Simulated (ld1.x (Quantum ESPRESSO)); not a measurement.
LDA (PZ) RRKJ dataset for tellurium, scalar-relativistic all-electron reference.

```
Element                 : Te
Generator               : ld1.x (Quantum ESPRESSO) 7.5
Type                    : norm-conserving RRKJ (Kleinman–Bylander form)
Functional              : LDA (PZ)
Relativity              : scalar-relativistic
Frozen core             : [Kr]
Valence charge          : 16
Reference configuration : 4d10 5s2 5p3 (charge +1)
Partial waves           : 5s (bound): rc 1.75 bohr; 5p (bound): rc 2.10 bohr; 4d (bound): rc 1.35 bohr
Local potential         : the d channel
Core correction         : Bessel-smoothed model core inside 1.40 bohr
```

Is a potential produced?

No. ld1.x (Quantum ESPRESSO) 7.5 stopped with "compute_phi: phi has nodes before r_c": the RRKJ expansion in Bessel functions gave a pseudo-wave with a node inside its radius. Before that it printed "This function has    1 nodes for 0 < r <    1.731".

Cost: the calculation behind this lasted 0.14 s of wall time on one thread (processor not recorded).
